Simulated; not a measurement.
`BCB(B)F` + H₂ → `BB(C)F` + BH₃  (hydrogenolysis of a C–B bond)

Isolated molecules relaxed with PBE0-D4/def2-TZVP; ΔE leaves out vibrations. CCSD(T)/CBS adds triple-zeta CCSD(T) − MP2 to the extrapolated MP2 energy (def2 sets, frozen cores). This one scheme is used for every species. Each species was taken in one conformer, which may not be the lowest.

```
  species  HF/def2-QZVPP energy (Eh)
`BCB(B)F`                 -214.95949
       H₂                   -1.13348
 `BB(C)F`                 -189.70127
      BH₃                  -26.40232
```

(1) Work out ΔE.

Largest T1 diagnostic among the species: 0.013.

Results:

(1) ΔE = (-189.70127) + (-26.40232) − (-214.95949) − (-1.13348) = -0.01062 Eh = -27.9 kJ/mol. CCSD(T)/CBS gives +2.2 kJ/mol.

Leaving LDA and LC-ωPBE aside and taking each functional with its dispersion term where it has one, the values, not all of them listed here, spread over 21.8 kJ/mol, from BHLYP-D4 to revPBE-D4. LDA lies +11.4 kJ/mol from PBE without D4. From BLYP to BHLYP (50 % exact exchange), in def2-TZVPP and without D4, ΔE moves by −9.5 kJ/mol. In def2-TZVPP, CCSD(T) changes the Hartree–Fock value by +28.3 kJ/mol (the triples alone add +5.5 kJ/mol) and MP2 changes it by +32.6 kJ/mol.

Wall times of runs on species here (2 to 11 atoms): revPBE-D4/def2-TZVPP single point (4 runs), 0.1 to 3 s each; PBE0-D4/def2-TZVP vibrational analysis (4 runs), 0.15 s to 3.6 min each. They ran on 2 threads of AMD EPYC 7B13 or Arm Neoverse V1 (where recorded). Some hosts were shared, so the times are rough. The program was a development build.
